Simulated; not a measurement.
# Cost against result

Saddle point of CH8OSSi, singlet (CH₆OSSi ([CH3][O][SiH2][SH]) + H₂ → CH₆OSi ([CH3][O][SiH3]) + H₂S; bonds formed: Si1–H8, S2–H7; bonds broken: Si1–S2, H7–H8), PBE0-D4/def2-TZVP structure:

```xyz
12
angstrom
Si 0.0411 -0.7254 -0.4033
S 0.2831 -2.6684 1.1078
O -0.4590 0.7562 -0.9463
C 0.1082 1.9701 -0.5225
H 1.5177 -0.7252 -0.4735
H -0.8613 -1.5288 -1.2460
H -0.0941 -0.9718 1.3828
H -0.2710 -0.0704 1.1671
H -1.0277 -2.9574 1.1677
H 1.1765 2.0228 -0.7634
H -0.4057 2.7874 -1.0307
H -0.0078 2.1109 0.5604
```

Barriers are electronic and count from the start structure reached by relaxing down the imaginary mode.

Computed with an electronic-structure code (basis: as named in each row); correlated methods freeze the cores. B3LYP uses VWN-RPA correlation. Extrapolation: Hartree–Fock as exp(−7.88 √X), correlation as X^−2.97.

Times are rough, for one single point on 4 threads of a shared host (Arm Neoverse V1).

The estimate by CCSD(T) at an estimated basis limit (MP2 extrapolated from triple and quadruple zeta, plus CCSD(T) − MP2 in triple zeta) is 54.35 kcal/mol.

| method | basis | time (s) | barrier (kcal/mol) | method less estimate |
| --- | --- | --- | --- | --- |
| HF | STO-3G | under 1 | 119.49 | 65.13 |
| PBE-D4 | STO-3G | under 1 | 73.71 | 19.36 |
| SPW92 | def2-SVP | under 1 | 36.04 | -18.32 |
| B3LYP-D4 | 6-31G | under 1 | 59.57 | 5.22 |
| PBE-D4 | def2-SVP | 1 | 43.77 | -10.58 |
| PBE0-D4 | def2-SVP | 1 | 48.23 | -6.12 |
| SPW92 | def2-TZVPP | 2 | 36.23 | -18.12 |
| PBE-D4 | def2-TZVPP | 2 | 44.48 | -9.87 |
| BLYP-D4 | def2-TZVPP | 2 | 49.76 | -4.59 |
| B3LYP-D4 | def2-TZVPP | 3 | 52.53 | -1.82 |
| BHLYP-D4 | def2-TZVPP | 3 | 57.38 | 3.02 |
| PBE0-D4 | def2-TZVPP | 4 | 48.58 | -5.78 |
| CAM-B3LYP-D4 | def2-TZVPP | 4 | 54.08 | -0.27 |
| CCSD(T) | def2-SVP | 5 | 58.14 | 3.78 |
| wB97M-V | def2-SVP | 5 | 52.02 | -2.33 |
| r2SCAN-D4 | def2-TZVPP | 6 | 48.13 | -6.23 |
| r2SCAN0-D4 | def2-TZVPP | 6 | 50.82 | -3.53 |
| B2PLYP | def2-TZVPP | 6 | 54.17 | -0.18 |
| RPA on PBE | def2-TZVPP | 6 | 54.89 | 0.54 |
| PBE-QIDH | def2-TZVPP | 7 | 52.53 | -1.83 |
| wB97X-V | def2-TZVPP | 9 | 54.54 | 0.18 |
| B97M-V | def2-TZVPP | 11 | 50.68 | -3.67 |
| wB97M-V | def2-TZVPP | 11 | 53.30 | -1.05 |
| MP2 | def2-QZVPP | 26 | 54.42 | 0.07 |
| CCSD(T) | def2-TZVPP | 170 | 55.05 | 0.70 |

All methods are single points on the PBE0-D4 structures.

T1 diagnostic: at most 0.013.

Labels in which every atom is bracketed show which atoms are joined, not bond orders.
